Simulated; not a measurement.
The numbers below are computed, except where a source is named.
Valence configurations of Th III (all share [Rn]). Level of theory: scalar-relativistic Kohn-Sham, PBEsol, spin-polarised, spherical densities, point nucleus; open shells are filled with parallel spins first (spin-orbit coupling, left out, can overturn this in heavy ions) (a radial shooting solver on a logarithmic mesh with Libxc functionals). Energies are relative to 5f1 6d1; eigenvalues in eV for spin up.

| valence | E (eV) | moment (Bohr magnetons) | e(5f) | e(6d) | e(7p) | e(7s) |
|---|---|---|---|---|---|---|
| 5f1 6d1 | 0.000 | 2 | -14.070 | -14.149 | - | - |
| 5f0.5 6d1.5 | 0.159 | 2 | -15.427 | -14.799 | - | - |
| 5f1 7s1 | -0.403 | 2 | -15.476 | - | - | -15.528 |
| 5f1 6d0.5 7s0.5 | -0.207 | 2 | -14.776 | -14.653 | - | -15.056 |
| 6d2 | 0.688 | 2 | - | -15.449 | - | - |
| 5f0.5 6d1 7s0.5 | 0.058 | 2 | -16.165 | -15.314 | - | -15.500 |
| 5f1 7p1 | 4.332 | 2 | -16.617 | - | -11.483 | - |
| 5f2 | 0.665 | 2 | -11.591 | - | - | - |
| 6d1 7s1 | 0.743 | 2 | - | -16.481 | - | -16.384 |
| 6d1 7p1 | 5.865 | 2 | - | -17.284 | -11.950 | - |

NIST lists [Rn] 5f1 6d1 as the ground configuration; this level of theory puts 5f1 7s1 lower, by 0.403 eV. The energies are those of spherical high-spin densities, not of single terms.

Run times: 10 timed runs behind this took 0.37 to 0.56 s of wall time each (median 0.43 s), on one thread (processor not recorded).
